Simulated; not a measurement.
Q: The rutherfordium ion Rf2+, [Rn] 5f14 7s2. Calculated with a radial shooting solver on a logarithmic mesh with Libxc functionals: non-relativistic Kohn-Sham, r2SCAN, spin-polarised, spherical densities, point nucleus; meta-GGA in the generalised Kohn-Sham scheme. Every spin shell is full or empty, so the densities are truly spherical. Functionals are evaluated on that one density, not self-consistently. Rank these exchange functionals by their error against the exact value of the orbitals, and give that value: LDA, PBEsol, RPBE, PW86, OPTX, WC, B86b, APBE, TPSS, revTPSS, SCAN, MS2, TASK.

A: Exact: -527.523 hartree. From best to worst, with 100 (|E| - |E exact|)/|E exact| (equal figures are ties): SCAN 0.00, B86b -0.01, APBE +0.21, RPBE -0.22, PW86 -0.45, TPSS -0.47, WC -0.54, MS2 -0.67, revTPSS -0.87, PBEsol -1.60, TASK -1.64, OPTX +2.21, LDA -3.36.

Timing: the calculation behind this needed 0.34 s of wall time on one thread (processor not recorded).
